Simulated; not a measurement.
All values below come from frozen-core CCSD(T)/cc-pVTZ // PBE0-D4/def2-TZVP. The geometry is that of the parent before the electron was removed.

Input:
```yaml
crystal:
  periodic: [false, false, false]
  atoms:
    - { symbol: C, position_ang: [-1.029273, -0.031197, 0.436663] }
    - { symbol: C, position_ang: [0.202391, -0.314246, 0.063246] }
    - { symbol: C, position_ang: [1.421843, 0.045366, -0.157687] }
    - { symbol: O, position_ang: [2.549027, 0.192374, -0.405026] }
    - { symbol: H, position_ang: [-1.333922, 0.968711, 0.745337] }
    - { symbol: H, position_ang: [-1.806596, -0.792563, 0.453692] }
basis:
  gaussian: { orbitals: cc-pVTZ }
correlation:
  method: ccsd_t
total_charge: 1
magnetization:
  spin_polarized: true
  initial_magnetization: 1
```

Output:

```
WARN dft: RAYON_NUM_THREADS=2 ignored (pool sized by the plan → 2); use --threads N
Functional definition: HF
868 factors; integrals over basis functions are off by at most 9.1e-4 eV
mean field evaluation 1: about -5147.0222 eV, gradient 3.1e1 eV
mean field evaluation 2: about -5147.0266 eV, gradient 3.1e1 eV
mean field evaluation 4: about -5151.1866 eV, gradient 4.6e0 eV
mean field evaluation 8: about -5151.5105 eV, gradient 7.2e-1 eV
mean field evaluation 16: about -5151.6108 eV, gradient 3.2e-2 eV
mean field evaluation 32: about -5151.5926 eV, gradient 3.6e-1 eV
mean field evaluation 64: about -5149.7149 eV, gradient 7.0e-1 eV
mean field evaluation 96: about -5148.5146 eV, gradient 1.2e-1 eV
mean field evaluation 128: about -5149.7447 eV, gradient 8.0e-3 eV
mean field evaluation 160: about -5148.5208 eV, gradient 6.6e-4 eV
mean field -5151.61078408 eV, -189.3182044277 hartree, gradient 1.5e-6 eV, S^2 1.087684; 4 other end points of the search recorded, 0 dependent functions left out
determinant -5151.61078408 eV, -189.3182044277 hartree, with singles and doubles -5169.36570814 eV, -189.9706858522 hartree
determinant -5149.74475002 eV, -189.2496289410 hartree, with singles and doubles -5167.32888385 eV, -189.8958339401 hartree
determinant -5148.52079992 eV, -189.2046496042 hartree, with singles and doubles -5165.66998817 eV, -189.8348706483 hartree
determinant -5148.17253881 eV, -189.1918512447 hartree, with singles and doubles -5166.12088252 eV, -189.8514407101 hartree
4 core orbitals not correlated
reference -5151.61078408 eV, -189.3182044277 hartree; 10, 9 occupied and 134, 135 virtual orbitals, 868 factors
second order -16.79562201 eV of doubles, -0.00000000 eV of singles
cycle   1  -17.58560429 eV  change    -1.6e0 eV  update   2.6e-2
cycle   2  -17.64449990 eV  change   -5.9e-2 eV  update   7.6e-3
cycle   3  -17.64081277 eV  change    3.7e-3 eV  update   4.4e-3
cycle   4  -17.64867627 eV  change   -7.9e-3 eV  update   2.9e-3
cycle   5  -17.65460005 eV  change   -5.9e-3 eV  update   1.6e-3
cycle   6  -17.65649962 eV  change   -1.9e-3 eV  update   6.5e-4
cycle   7  -17.65775429 eV  change   -1.3e-3 eV  update   2.2e-4
cycle   8  -17.65800290 eV  change   -2.5e-4 eV  update   1.1e-4
cycle   9  -17.65810663 eV  change   -1.0e-4 eV  update   4.6e-5
cycle  10  -17.65812037 eV  change   -1.4e-5 eV  update   2.1e-5
cycle  11  -17.65813701 eV  change   -1.7e-5 eV  update   8.1e-6
perturbative correction -0.93295196 eV, -0.0342853521 hartree
Total energy: -5170.20187305 eV, -190.0014143458 hartree
```

Cost: around 90 core-seconds (rough).
